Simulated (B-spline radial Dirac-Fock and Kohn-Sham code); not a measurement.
**Dipole and non-dipole photoemission parameters of U 5s**

System: neutral uranium, [Rn] 5f3 6d1 7s2; threshold 321.0 eV (tabulated edge). Model: Dirac-Hartree-Slater photoionisation with a Latter tail; cross sections with all multipoles, angular parameters from the dipole term and its interference with E2. Program: a radial finite-basis atomic code.

Input file task.json (cfg lists n, l and occupation; rrms is the nuclear radius in fm):

```json
{"items": [{
  "Z": 92,
  "q": 0,
  "cfg": [[1, 0, 2], [2, 0, 2], [2, 1, 6], [3, 0, 2], [3, 1, 6], [3, 2, 10], [4, 0, 2], [4, 1, 6], [4, 2, 10], [4, 3, 14], [5, 0, 2], [5, 1, 6], [5, 2, 10], [5, 3, 3], [6, 0, 2], [6, 1, 6], [6, 2, 1], [7, 0, 2]],
  "A": 238,
  "rrms": 5.8571,
  "do": "xps",
  "hv": [67.4, 77.6, 86.8, 99.8, 164.0, 166.0, 200, 229.0, 300, 364.0, 400, 461.0, 498.0, 761.0, 840.0, 1470.0, 1486.9, 1530.0, 2560.0, 2850.0, 2984.4, 3750.0, 4640.0, 4700.0, 5414.7, 7490.0, 8970.0, 9251.7, 10400.0, 15000],
  "edges": {"K": 115606.0, "L1": 21757.0, "L2": 20948.0, "L3": 17166.0, "M1": 5548.0, "M2": 5182.0, "M3": 4303.0, "M4": 3728.0, "M5": 3552.0, "N1": 1439.0, "N2": 1271.0, "N3": 1043.0, "N4": 778.3, "N5": 736.2, "N6": 388.2, "N7": 377.4, "O1": 321.0, "O2": 257.0, "O3": 192.0, "O4": 102.8, "O5": 94.2}
}]}
```

Command: `python xray2_run.py task.json out`

```
hν (eV)  σ (kb)      β       γ
    364    47.2  0.580   0.053
    400    44.1  0.761   0.135
    461    39.8  0.984   0.265
    498    37.3  1.077   0.324
    761    24.1  1.406   0.549
    840    21.5  1.456   0.580
   1470    10.2  1.638   0.666
 1486.9    10.0  1.640   0.665
   1530    9.60  1.645   0.664
   2560    4.42  1.732   0.573
   2850    3.74  1.746   0.538
 2984.4       ?      ?       ?
   3750    2.39  1.775   0.421
   4640    1.67  1.795   0.309
   4700    1.64  1.796   0.302
 5414.7    1.29  1.807   0.222
   7490   0.728  1.829   0.033
   8970   0.525  1.839  -0.062
 9251.7   0.496  1.840  -0.077
  10400   0.399  1.846  -0.127
  15000   0.199  1.859  -0.204
```

Task: Give the values at Ag Lα (2984.4 eV).

Result: σ = 3.47 kb, β = 1.751, γ = 0.521.

Values without a named source are computed, but for edge energies of neutral atoms, which are taken from tables.
